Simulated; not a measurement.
Molecular dynamics of F₂GeH₂

Input:

```yaml
crystal:
  periodic: [false, false, false]
  atoms:
    - { symbol: Ge, position_ang: [0.2391, -0.090476, -0.33891] }
    - { symbol: F, position_ang: [0.940646, 0.015896, 1.538579] }
    - { symbol: H, position_ang: [1.661219, 0.070684, 0.452701] }
    - { symbol: F, position_ang: [-0.759428, 1.337657, -0.464857] }
    - { symbol: H, position_ang: [-0.826835, -1.227662, -0.299612] }
basis:
  gaussian: { orbitals: def2-SVP }
hamiltonian:
  xc: b3lyp
  dispersion: d4
md:
  timestep: 0.5
  n_steps: 200
  ensemble: nve
  temperature: 100.0
  initial_velocities: maxwell_boltzmann
  seed: 11307
```

Command:

```bash
$ dft run input.yaml --threads 2 --pin off --max-ram 3072MiB --backend cpu --events-out ev --progress --plain --runs-dir out
```

It starts at the highest image of a converged band. Of that band: Neighbouring images differ by up to 1.7 eV, so the band resolves the path poorly. A vibrational analysis at the climbing image gives one clearly imaginary mode, 1302i cm⁻¹: a first-order saddle point.

Output, in part (step lines, the closing report, with atoms numbered from 0):

```
md step     0: t =     0.00 fs  T =   100.0 K  F+E_penalty+E_count = -61973.54526266 eV  E_kin = 0.038778 eV  conserved = -61973.50648466 eV  (24 SCF iters)
md step     1: t =     0.50 fs  T =    98.3 K  F+E_penalty+E_count = -61973.54460708 eV  E_kin = 0.038125 eV  conserved = -61973.50648224 eV  (25 SCF iters)
md step     2: t =     1.00 fs  T =    93.5 K  F+E_penalty+E_count = -61973.54274771 eV  E_kin = 0.036276 eV  conserved = -61973.50647129 eV  (24 SCF iters)
md step     3: t =     1.50 fs  T =    86.2 K  F+E_penalty+E_count = -61973.53986975 eV  E_kin = 0.033418 eV  conserved = -61973.50645200 eV  (24 SCF iters)
md step     4: t =     2.00 fs  T =    77.0 K  F+E_penalty+E_count = -61973.53628684 eV  E_kin = 0.029861 eV  conserved = -61973.50642535 eV  (24 SCF iters)
md step     5: t =     2.50 fs  T =    67.1 K  F+E_penalty+E_count = -61973.53241152 eV  E_kin = 0.026015 eV  conserved = -61973.50639699 eV  (24 SCF iters)
md step     6: t =     3.00 fs  T =    57.6 K  F+E_penalty+E_count = -61973.52869620 eV  E_kin = 0.022326 eV  conserved = -61973.50636976 eV  (23 SCF iters)
md step     7: t =     3.50 fs  T =    49.6 K  F+E_penalty+E_count = -61973.52557429 eV  E_kin = 0.019227 eV  conserved = -61973.50634778 eV  (24 SCF iters)
[... lines left out ...]
Total energy: -61974.01979837 eV, -2277.5032200909 hartree
Atom 0 at     0.093475    -0.146891    -0.733984 Å, force    -0.508917     0.551377     0.211763 eV/Å
Atom 1 at     1.526338     0.159408     2.772877 Å, force     3.886663    -0.287826     1.893292 eV/Å
Atom 2 at     0.769336     0.203687     2.357633 Å, force    -4.010895     0.322062    -1.929723 eV/Å
Atom 3 at    -0.730464     1.393702    -0.307560 Å, force     0.436679    -0.617541    -0.128725 eV/Å
Atom 4 at    -1.026990    -1.056948     0.033720 Å, force     0.196469     0.031928    -0.046607 eV/Å
Dipole moment:    -0.077926    -0.310871    -0.311704 e Å
```

The steps, from the saved trajectory:

```json
{"time (fs)": "0.0", "T (K)": "100", "potential energy less start (eV)": "0.000", "conserved less start (meV/atom)": "0.00"}
{"time (fs)": "3.0", "T (K)": "58", "potential energy less start (eV)": "0.017", "conserved less start (meV/atom)": "0.02"}
{"time (fs)": "6.0", "T (K)": "50", "potential energy less start (eV)": "0.020", "conserved less start (meV/atom)": "0.02"}
{"time (fs)": "9.0", "T (K)": "67", "potential energy less start (eV)": "0.013", "conserved less start (meV/atom)": "0.00"}
{"time (fs)": "12.0", "T (K)": "25", "potential energy less start (eV)": "0.029", "conserved less start (meV/atom)": "0.03"}
{"time (fs)": "15.0", "T (K)": "60", "potential energy less start (eV)": "0.016", "conserved less start (meV/atom)": "0.03"}
{"time (fs)": "18.0", "T (K)": "232", "potential energy less start (eV)": "-0.051", "conserved less start (meV/atom)": "0.04"}
{"time (fs)": "21.0", "T (K)": "559", "potential energy less start (eV)": "-0.179", "conserved less start (meV/atom)": "-0.10"}
{"time (fs)": "24.0", "T (K)": "822", "potential energy less start (eV)": "-0.279", "conserved less start (meV/atom)": "0.19"}
{"time (fs)": "27.0", "T (K)": "1376", "potential energy less start (eV)": "-0.496", "conserved less start (meV/atom)": "-0.19"}
{"time (fs)": "30.0", "T (K)": "1631", "potential energy less start (eV)": "-0.594", "conserved less start (meV/atom)": "-0.02"}
{"time (fs)": "33.0", "T (K)": "1881", "potential energy less start (eV)": "-0.689", "conserved less start (meV/atom)": "0.43"}
{"time (fs)": "36.0", "T (K)": "2110", "potential energy less start (eV)": "-0.781", "conserved less start (meV/atom)": "-0.21"}
{"time (fs)": "39.0", "T (K)": "2191", "potential energy less start (eV)": "-0.812", "conserved less start (meV/atom)": "-0.21"}
{"time (fs)": "42.0", "T (K)": "2047", "potential energy less start (eV)": "-0.752", "conserved less start (meV/atom)": "0.50"}
{"time (fs)": "45.0", "T (K)": "2034", "potential energy less start (eV)": "-0.750", "conserved less start (meV/atom)": "0.04"}
{"time (fs)": "48.0", "T (K)": "2250", "potential energy less start (eV)": "-0.836", "conserved less start (meV/atom)": "-0.55"}
{"time (fs)": "51.0", "T (K)": "2042", "potential energy less start (eV)": "-0.754", "conserved less start (meV/atom)": "-0.14"}
{"time (fs)": "54.0", "T (K)": "1806", "potential energy less start (eV)": "-0.660", "conserved less start (meV/atom)": "0.24"}
{"time (fs)": "57.0", "T (K)": "2187", "potential energy less start (eV)": "-0.813", "conserved less start (meV/atom)": "-0.79"}
{"time (fs)": "60.0", "T (K)": "2146", "potential energy less start (eV)": "-0.797", "conserved less start (meV/atom)": "-0.76"}
{"time (fs)": "63.0", "T (K)": "1719", "potential energy less start (eV)": "-0.626", "conserved less start (meV/atom)": "0.27"}
{"time (fs)": "66.0", "T (K)": "2007", "potential energy less start (eV)": "-0.741", "conserved less start (meV/atom)": "-0.36"}
{"time (fs)": "69.0", "T (K)": "2155", "potential energy less start (eV)": "-0.800", "conserved less start (meV/atom)": "-0.66"}
{"time (fs)": "72.0", "T (K)": "1848", "potential energy less start (eV)": "-0.677", "conserved less start (meV/atom)": "0.11"}
{"time (fs)": "75.0", "T (K)": "1930", "potential energy less start (eV)": "-0.707", "conserved less start (meV/atom)": "0.42"}
{"time (fs)": "78.0", "T (K)": "2094", "potential energy less start (eV)": "-0.775", "conserved less start (meV/atom)": "-0.26"}
{"time (fs)": "81.0", "T (K)": "2053", "potential energy less start (eV)": "-0.758", "conserved less start (meV/atom)": "-0.21"}
{"time (fs)": "84.0", "T (K)": "1868", "potential energy less start (eV)": "-0.683", "conserved less start (meV/atom)": "0.47"}
{"time (fs)": "87.0", "T (K)": "1748", "potential energy less start (eV)": "-0.639", "conserved less start (meV/atom)": "0.06"}
{"time (fs)": "90.0", "T (K)": "1922", "potential energy less start (eV)": "-0.710", "conserved less start (meV/atom)": "-0.59"}
{"time (fs)": "93.0", "T (K)": "1638", "potential energy less start (eV)": "-0.597", "conserved less start (meV/atom)": "-0.19"}
{"time (fs)": "96.0", "T (K)": "1305", "potential energy less start (eV)": "-0.466", "conserved less start (meV/atom)": "0.26"}
{"time (fs)": "99.0", "T (K)": "1638", "potential energy less start (eV)": "-0.601", "conserved less start (meV/atom)": "-0.82"}
```

All steps were run. The conserved energy stayed within 0.82 meV per atom of its start (net change 0.2 meV per atom), so the integration is sound. The system heated up, since it started high on the potential surface and ran downhill. A run of 0.1 ps of so small a system gives no equilibrium averages. The orbitals stay closed-shell, which can raise the energy where a bond breaks towards radicals; this wasn't checked here.

The step under study would form F2–H3 and break Ge1–F2, Ge1–H3. These pairs go: F2–H3 1.30 → 0.86 Å, Ge1–F2 2.01 → 3.80 Å, Ge1–H3 1.64 → 3.18 Å. In the last frame they stand as after the step (other bonds may differ from the relaxed reactants and products). It ends as FGeH + FH. Pairs count as bonded within 1.25 times the sum of covalent radii (0.12 Å more for H–H).

Last frame:

```xyz
5
Properties=species:S:1:pos:R:3
Ge 0.093 -0.147 -0.734
F 1.526 0.159 2.773
H 0.769 0.204 2.358
F -0.731 1.394 -0.308
H -1.027 -1.057 0.034
```

Time of the run: 3.7 min on 2 threads of Arm Neoverse V1, with other jobs on the host, peak memory 0.13 GiB.
